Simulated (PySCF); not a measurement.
Ions at one geometry of Y(NC)3

PySCF 2.14.0, RKS PBE0, Y def2-SVP with ECP28, N def2-SVP, C def2-SVP; non-relativistic Hamiltonian with scalar-relativistic core potentials where named; density fitting; no spin-orbit coupling; singlets restricted, open shells unrestricted. The geometry is relaxed for charge 0, singlet, vacuum:

```xyz
7

Y     0.0000    0.0000    0.0000
N     2.1742    0.0000    0.0000
C     3.3611    0.0000    0.0000
N    -1.0871    1.8830    0.0000
C    -1.6805    2.9108    0.0000
N    -1.0871   -1.8830    0.0000
C    -1.6806   -2.9108    0.0000
```

Energies count from the relaxed state; an electron taken off or put on is at rest in vacuum. Charges and spins are Mulliken's.

```json
{"state": "charge 0, singlet, vacuum", "energy (eV)": "0.00", "spin squared": "0.00", "charge on Y1 (e)": "1.26", "spin on Y1 (e)": "0.00", "dipole about the centre of mass (D)": "0.00"}
{"state": "charge -1, doublet, vacuum", "energy (eV)": "-2.02", "spin squared": "0.75", "charge on Y1 (e)": "0.49", "spin on Y1 (e)": "1.03", "dipole about the centre of mass (D)": "0.00"}
```

Task: What does the state charge +1, doublet, vacuum give?

Result: energy (eV) 10.52, spin squared 0.76, charge on Y1 (e) 1.48, spin on Y1 (e) 0.00, dipole about the centre of mass (D) 0.13.

With an electron taken off (doublet) the charges change, summed by element, by Y +0.23 e, N +0.11 e, C +0.66 e. The vertical ionisation energy is 10.52 eV, against −ε(HOMO) = 8.83 eV of the relaxed state. The level lies 1.7 eV too high, as is usual for semilocal functionals and global hybrids, which keep a self-interaction error.

With an electron put on (doublet) the charges change, summed by element, by Y -0.77 e, N +0.13 e, C -0.36 e. The vertical electron affinity is 2.02 eV, against −ε(LUMO) = 3.52 eV of the relaxed state. The basis has no diffuse functions, which an added electron needs.

Open shells may have lower solutions than those found.

Run times: 4 timed runs behind this (inputs of 7 atoms) took 3.2 to 18 s of wall time each, on 2 threads of Arm Neoverse V1. The hosts were shared with other jobs, which can slow a run.
